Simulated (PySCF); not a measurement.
Predicted microwave data (PBE0/pcSseg-1 in PySCF (dipole) on a GFN2-xTB geometry, gas phase) for one isomer of C8H14OS:

* Rotational constants: A = 2399, B = 685.8, C = 593.0 MHz
* Dipole components: |μa| = 2.96 D, |μb| = 2.78 D, |μc| = 1.19 D
* Inertial defect: -95.39 u·Å²
* κ: -0.90

Task: Which structure is it? (One computed conformer of each.)
A. `[CH3:1][CH:2]([CH3:3])[C@@H:4]1[CH2:5][CH2:6][CH:7]=[CH:8][S@@:9]1=[O:10]` with C1–C2–C4–C5 53°, C2–C4–C5–C6 160°, C4–C5–C6–C7 49°, C5–C6–C7–C8 -11°, C7–C8–S9–O10 84°
B. `[CH2:1]=[CH:2][C@@H:3]([CH3:4])[O:5][C:6](=[S:7])[CH2:8][CH2:9][CH3:10]` with C1–C2–C3–C4 110°, C2–C3–O5–C6 151°, C3–O5–C6–S7 1°, O5–C6–C8–C9 104°, C6–C8–C9–C10 -66°
C. `[CH3:1][S@@:2](=[O:3])[C@H:4]1[C@@H:5]2[CH2:6][CH2:7][CH2:8][CH2:9][C@H:10]12` with C1–S2–C4–C5 78°, S2–C4–C5–C6 -142°, C4–C5–C6–C7 -54°, C5–C6–C7–C8 -50°, C6–C7–C8–C9 68°
D. `[CH3:1][S@@:2](=[O:3])[C@H:4]1[CH2:5][CH2:6][C:7]2([CH2:8][CH2:9]2)[CH2:10]1` with C1–S2–C4–C5 89°, S2–C4–C5–C6 75°, C4–C5–C6–C7 31°, C5–C6–C7–C8 133°, C6–C7–C8–C9 109°

Result: C. It is C[S@@](=O)[C@H]1[C@@H]2CCCC[C@@H]21, an asymmetric top, point group C1. The candidates at the same level (rigid rotor, commonest isotopes):

```tsv
SMILES	A (MHz)	B (MHz)	C (MHz)	μa (D)	μb (D)	μc (D)	Δ (u·Å²)	point group	rotor
C=C[C@@H](C)OC(=S)CCC	1466	744.7	586.6	1.07	1.67	1.20	-161.66	C1	asymmetric top
CC(C)[C@@H]1CCC=C[S@@]1=O	1812	951.7	815.6	0.97	2.72	2.64	-190.36	C1	asymmetric top
C[S@@](=O)[C@H]1CCC2(CC2)C1	2274	798.9	693.9	0.34	3.67	0.02	-126.56	C1	asymmetric top
C[S@@](=O)[C@H]1[C@@H]2CCCC[C@@H]21	2399	685.8	593.0	2.96	2.78	1.19	-95.39	C1	asymmetric top
```

`C=C[C@@H](C)OC(=S)CCC` has A 39 % too low; `CC(C)[C@@H]1CCC=C[S@@]1=O` has B 39 % too high; `C[S@@](=O)[C@H]1CCC2(CC2)C1` has C 17 % too high. No structure here is proved a minimum.

Timing: 4 timed runs behind this (PBE0/pcSseg-1 NMR shielding; inputs of 24 atoms) took 64 s to 2.4 min of wall time each, on one thread of Intel Xeon at 2.7 GHz (where recorded). Some hosts were shared with other jobs, which can slow a run.
